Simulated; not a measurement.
Results of a calculation; reference values are marked as such.
Species: the barium ion Ba2+. Configuration: [Kr] 4d10 5s2 5p4 6s2 (not the ground configuration). Code: a radial shooting solver on a logarithmic mesh with Libxc functionals. Model: scalar-relativistic Kohn-Sham, PBE, spin-polarised, spherical densities, point nucleus; open shells are filled with parallel spins first (spin-orbit coupling, left out, can overturn this in heavy ions).

Radial electron density D(r) = 4 pi r^2 rho(r):

| r (bohr) | D(r) (e/bohr) | spin D(r) |
|---|---|---|
| 0.002194 | 8.870 | -0.00000425 |
| 0.002554 | 11.24 | -1.11e-07 |
| 0.002973 | 14.15 | 0.00000896 |
| 0.003461 | 17.68 | 0.0000269 |
| 0.003998 | 21.64 | 0.0000581 |
| 0.004654 | 26.53 | 0.000116 |
| 0.005418 | 32.14 | 0.000219 |
| 0.006307 | 38.39 | 0.000395 |
| 0.007284 | 44.76 | 0.000672 |
| 0.00848 | 51.71 | 0.00115 |
| 0.009872 | 58.48 | 0.00193 |
| 0.01149 | 64.57 | 0.00318 |
| 0.01327 | 69.20 | 0.00501 |
| 0.01545 | 72.35 | 0.00792 |
| 0.01799 | 73.36 | 0.0123 |
| 0.02094 | 72.23 | 0.0185 |
| 0.02418 | 69.66 | 0.0265 |
| 0.02815 | 66.45 | 0.0374 |
| 0.03278 | 64.31 | 0.0505 |
| 0.03816 | 64.89 | 0.0646 |
| 0.04407 | 68.93 | 0.0768 |
| 0.0513 | 76.64 | 0.0846 |
| 0.05972 | 85.94 | 0.0830 |
| 0.06952 | 93.46 | 0.0685 |
| 0.08029 | 95.80 | 0.0437 |
| 0.09347 | 91.67 | 0.0135 |
| 0.1088 | 82.48 | -0.00529 |
| 0.1267 | 73.19 | 0.00525 |
| 0.1463 | 69.28 | 0.0498 |
| 0.1703 | 72.34 | 0.119 |
| 0.1983 | 79.09 | 0.171 |
| 0.2308 | 81.71 | 0.162 |
| 0.2666 | 74.78 | 0.0921 |
| 0.3103 | 58.41 | 0.0110 |
| 0.3613 | 40.48 | 0.0162 |
| 0.4206 | 29.72 | 0.152 |
| 0.4857 | 28.48 | 0.327 |
| 0.5655 | 31.80 | 0.401 |
| 0.6583 | 32.74 | 0.267 |
| 0.7664 | 28.17 | 0.0415 |
| 0.8851 | 20.79 | -0.0146 |
| 1.03 | 13.67 | 0.269 |
| 1.2 | 9.281 | 0.828 |
| 1.396 | 7.088 | 1.37 |
| 1.613 | 5.682 | 1.58 |
| 1.877 | 4.135 | 1.39 |
| 2.186 | 2.675 | 0.946 |
| 2.544 | 1.689 | 0.507 |
| 2.939 | 1.231 | 0.225 |
| 3.421 | 0.9784 | 0.0681 |
| 3.983 | 0.7136 | 0.00765 |
| 4.636 | 0.4137 | -0.00707 |
| 5.354 | 0.1905 | -0.00641 |
| 6.233 | 0.06201 | -0.00305 |
| 7.257 | 0.01405 | -0.000914 |
| 8.448 | 0.002102 | -0.000171 |
| 9.756 | 0.0002275 | -0.0000223 |

D(r) has 4 maxima, at r = 0.0178, 0.0790, 0.224, 0.627 bohr, and minima at 0.0344, 0.147, 0.463 bohr, inside which lie 1.96, 11.15, 28.99 electrons.

Cost: the calculation behind this needed 0.34 s on one thread (processor not recorded).
